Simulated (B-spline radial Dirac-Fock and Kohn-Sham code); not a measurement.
**Auger decay of the M4 hole in Fm²⁺**

System: Fm²⁺, configuration [Rn] 5f12, inside a Watson sphere of charge -2 and radius 2.4 Å (a model of the Madelung potential; inside it an electron's potential energy is raised by 12.0 eV).

Input file task.json (cfg lists n, l and occupation; rrms is the nuclear radius in fm):

```json
{"items": [{
  "Z": 100,
  "q": 2,
  "cfg": [[1, 0, 2], [2, 0, 2], [2, 1, 6], [3, 0, 2], [3, 1, 6], [3, 2, 10], [4, 0, 2], [4, 1, 6], [4, 2, 10], [4, 3, 14], [5, 0, 2], [5, 1, 6], [5, 2, 10], [5, 3, 12], [6, 0, 2], [6, 1, 6]],
  "A": 257,
  "rrms": 5.8852,
  "watson": [-2, 2.4],
  "do": ["binding", "quiet", "decay"],
  "holes": ["K", "L1", "L2", "L3", "M1", "M2", "M3", "M4", "M5", "N1", "N2", "N3", "N4", "N5", "N6", "N7"]
}]}
```

Command: `python xray_run.py task.json out`

These are calculated numbers from a radial atomic solver; the model is one-electron (LDA, Dirac) transition rates at Dirac-Fock energies. Kinetic energies are configuration averages from the vacuum level; the two-hole energies are estimated from single-hole states.

```
transition  kinetic energy (eV)  width (meV)  share (%)
   M4-M5O4                76.27          206        4.6
   M4-M5O6                230.1          196        4.3
   M4-N1N4               1678.2          119        2.6
   M4-N2N4               1882.3          107        2.4
   M4-N1N6                    –         78.9        1.7
   M4-N3N4               2253.9          197        4.3
   M4-N2N6                    –         67.4        1.5
   M4-N4N4               2566.1          187        4.1
   M4-N4N5               2632.5          360        8.0
   M4-N4N6                    –          235        5.2
   M4-N4N7                    –          273        6.0
   M4-N5N6                    –          287        6.3
   M4-N4O5               3514.6         74.2        1.6
   M4-N6N6                    –          284        6.3
   M4-N6N7                    –          809       17.9
   M4-N6O7                    –         73.7        1.6
```

A dash stands for an energy that rests on an unreliable hole state.

The listed channels hold 79 % of the non-radiative rate. Summed by principal shells, of 4.52 eV in all: MNN 69.9 %, MNO 18.0 %, MMO 10.0 %, MOO 1.2 %, MNP 0.6 %, MMP 0.2 %.
